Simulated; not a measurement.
Calculated with an electronic-structure code (gas phase, PBE0-D4/def2-TZVP geometries, no zero-point term in ΔE). CBS: MP2 limit from def2 TZ/QZ plus the TZ coupled-cluster correction, frozen cores. This one scheme is used for every species. Functionals use def2-TZVPP. Elements past krypton have def2 core potentials. For Sn outer-core shells are correlated without core-valence functions, which leaves a few kJ/mol of doubt a bond. One conformer a species, not always the lowest.

Reaction (cleavage of the Si–Sn bond): `[SiH3][SnH2][CH2]Cl` + `CS[Si]O` → `CS[Si]O[SiH3]` + `Cl[CH2][SnH3]`

Is it downhill or uphill in electronic energy at CCSD(T)/CBS, and by how much? (Best estimate.)

Computed: Downhill: ΔE = -13.8 kcal/mol.

What do these levels give: r2SCAN-D4, PBE0-D4, B2PLYP, r2SCAN, PBE0, HF/def2-TZVPP, MP2/def2-TZVPP, CCSD/def2-TZVPP, CCSD(T)/def2-TZVPP, MP2/def2-QZVPP, MP2/CBS(def2), CCSD/CBS(def2)? (Estimate.)

The calculation gave: r2SCAN-D4 -13.7, PBE0-D4 -11.3, B2PLYP -15.8, r2SCAN -13.6, PBE0 -11.2, HF/def2-TZVPP -20.6, MP2/def2-TZVPP -15.3, CCSD/def2-TZVPP -15.9, CCSD(T)/def2-TZVPP -15.3, MP2/def2-QZVPP -14.6, MP2/CBS(def2) -13.8, CCSD/CBS(def2) -14.4 kcal/mol.

Largest T1 diagnostic among the species: 0.014.

In def2-TZVPP, CCSD(T) changes the Hartree–Fock value by +5.3 kcal/mol (the triples alone add +0.6 kcal/mol) and MP2 changes it by +5.3 kcal/mol. From PBE to PBE0 (25 % exact exchange), in def2-TZVPP and without D4, ΔE moves by −1.4 kcal/mol.

Wall times of runs on species here (8 to 11 atoms): PBE0-D4/def2-TZVPP single point (4 runs), 2.6 to 3.7 s each; MP2/def2-QZVPP single point (3 runs), 15 to 22 s each; PBE0-D4/def2-TZVP relaxation (4 runs), 23 to 48 s each; PBE0-D4/def2-TZVP vibrational analysis (2 runs), 1.7 to 2.1 min each. They ran on 2 to 4 threads of various AMD EPYC, Arm Neoverse and Intel Xeon processors. The hosts were shared with other jobs. The program was a development build.
